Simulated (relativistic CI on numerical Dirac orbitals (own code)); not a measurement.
## Inner-shell lines of Fr LXXIX

Method of calculation: Dirac-Coulomb-Breit CI, separate exchange-only KLI orbitals for each configuration, QED by a radiative potential, valence Slater integrals scaled by 0.85 (own radial code, finite nucleus).

Configurations in the expansion: 1s2 2s2 2p5, 1s 2s2 2p6, 1s 2s2 2p5 3p, 1s2 2s 2p6, 1s 2s 2p6 3p. Levels of other configurations are missing.

The table holds the strongest lines. The upper levels have an inner-shell vacancy. Auger decay, open to those above the ionisation limit, is not computed, and radiative decays to configurations outside the model are missing too. Absolute energies can be off by a few tenths of a per cent, and at this charge the scaling can make term splittings too narrow, so close lines can change order. LS names give the leading component, which can be well under half, for lower levels too. Brackets number the levels in order of energy.

```tsv
E (eV)	Upper	Lower	A (s⁻¹)	gA (s⁻¹)
83639.9	1s 2s2 2p6 2S_1/2 [4]	1s2 2s2 2p5 2P°_1/2 [2]	3.49e+16	6.98e+16
86619.8	1s 2s2 2p6 2S_1/2 [4]	1s2 2s2 2p5 2P°_3/2 [1]	5.79e+16	1.16e+17
98557.5	1s 2s 2p6 3p 4P°_3/2 [19]	1s2 2s 2p6 2S_1/2 [3]	4.77e+15	1.91e+16
98582.5	1s 2s2 2p5 3p 2D_5/2 [5]	1s2 2s2 2p5 2P°_3/2 [1]	4.91e+15	2.94e+16
98593.2	1s 2s2 2p5 3p 4P_3/2 [6]	1s2 2s2 2p5 2P°_3/2 [1]	2.79e+15	1.12e+16
98632.7	1s 2s2 2p5 3p 2P_1/2 [7]	1s2 2s2 2p5 2P°_3/2 [1]	5.10e+15	1.02e+16
98642.3	1s 2s2 2p5 3p 2D_3/2 [8]	1s2 2s2 2p5 2P°_3/2 [1]	2.06e+15	8.24e+15
98707.9	1s 2s2 2p5 3p 4D_3/2 [16]	1s2 2s2 2p5 2P°_1/2 [2]	4.93e+15	1.97e+16
98817.7	1s 2s2 2p5 3p 4D_1/2 [18]	1s2 2s2 2p5 2P°_1/2 [2]	4.79e+15	9.57e+15
99440.5	1s 2s 2p6 3p 2P°_3/2 [27]	1s2 2s 2p6 2S_1/2 [3]	6.16e+15	2.46e+16
99448.6	1s 2s 2p6 3p 2P°_1/2 [28]	1s2 2s 2p6 2S_1/2 [3]	1.01e+16	2.02e+16
99460.0	1s 2s2 2p5 3p 2P_3/2 [10]	1s2 2s2 2p5 2P°_3/2 [1]	5.53e+15	2.21e+16
99466.5	1s 2s2 2p5 3p 4P_5/2 [11]	1s2 2s2 2p5 2P°_3/2 [1]	3.90e+15	2.34e+16
99484.5	1s 2s2 2p5 3p 2P_1/2 [12]	1s2 2s2 2p5 2P°_3/2 [1]	8.66e+15	1.73e+16
99507.4	1s 2s2 2p5 3p 2D_5/2 [13]	1s2 2s2 2p5 2P°_3/2 [1]	6.29e+15	3.77e+16
99515.2	1s 2s2 2p5 3p 2P_3/2 [14]	1s2 2s2 2p5 2P°_3/2 [1]	4.76e+15	1.90e+16
99593.8	1s 2s2 2p5 3p 2D_3/2 [23]	1s2 2s2 2p5 2P°_1/2 [2]	5.54e+15	2.22e+16
99599.9	1s 2s2 2p5 3p 2P_1/2 [24]	1s2 2s2 2p5 2P°_1/2 [2]	1.03e+16	2.06e+16
99624.9	1s 2s 2p6 3p 2P°_3/2 [29]	1s2 2s 2p6 2S_1/2 [3]	4.06e+15	1.62e+16
99676.2	1s 2s2 2p5 3p 2D_3/2 [25]	1s2 2s2 2p5 2P°_1/2 [2]	4.69e+15	1.88e+16
```

Timing: the run behind this needed 0.24 s of wall time on one thread (processor not recorded).
